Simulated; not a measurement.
Reactions of `N=C[CH2][GaH][NH2]`.

Calculated with an electronic-structure code (gas phase, PBE0-D4/def2-TZVP geometries, no zero-point term in ΔE). CBS: MP2 limit from def2 TZ/QZ plus the TZ coupled-cluster correction, frozen cores. This one scheme is used for every species. DFT in def2-TZVPP. Elements past krypton have def2 core potentials. For Ga, Ge, I, Se outer-core shells are correlated without core-valence functions, which leaves a few kJ/mol of doubt a bond. Scalar relativity is left out up to krypton. One conformer a species, not always the lowest.

```csv
reaction,ωB97X-V (kJ/mol)
`N=C[CH2][GaH][NH2]` + `O[SiH3]` → `[NH2][GaH][O][SiH3]` + `CC=N`,-89
`N=C[CH2][GaH][NH2]` + `N=CF` → `N=CN=CF` + `[CH3][GaH][NH2]`,1
`N=C[CH2][GaH][NH2]` + `C#[C][GeH2][Cl]` → `C#[C][GeH2][GaH][NH2]` + `N=CCCl`,88
`N=C[CH2][GaH][NH2]` + `CC(F)[SiH2][SiH3]` → `C[CH](F)[GaH][NH2]` + `N=CC[SiH2][SiH3]`,7
`N=C[CH2][GaH][NH2]` + CH₄ → `[CH3][GaH][NH2]` + `CC=N`,7
`N=C[CH2][GaH][NH2]` + HCl → `[NH2][GaH][CH2]Cl` + `C=N`,57
`N=C[CH2][GaH][NH2]` + HCl → `N=CCCl` + `[NH2][GaH2]`,52
`N=C[CH2][GaH][NH2]` + `C[SeH]` → `C[Se]CC=N` + `[NH2][GaH2]`,28
`N=C[CH2][GaH][NH2]` + HI → `N=CI` + `[CH3][GaH][NH2]`,21
```

(1) Give the CCSD(T)/CBS values in the same order. (Estimate.)

Largest T1 diagnostic: 0.014, for `[NH2][GaH2]`.

Results:

(1) Computed: -84, 4, 88, 7, 9, 58, 63, 31, 17 kJ/mol.

Wall times of runs on species here (2 to 14 atoms): PBE0-D4/def2-TZVPP single point (22 runs), 0.2 to 4.3 s each on 2 to 4 threads, plus one NVIDIA H100 GPU for one of the runs; PBE0-D4/def2-TZVP vibrational analysis (16 runs), 1.5 s to 2.1 min each on 2 to 4 threads. They ran on various AMD EPYC and Arm Neoverse processors (where recorded). Some hosts and some GPUs were shared, and the program was a development build.
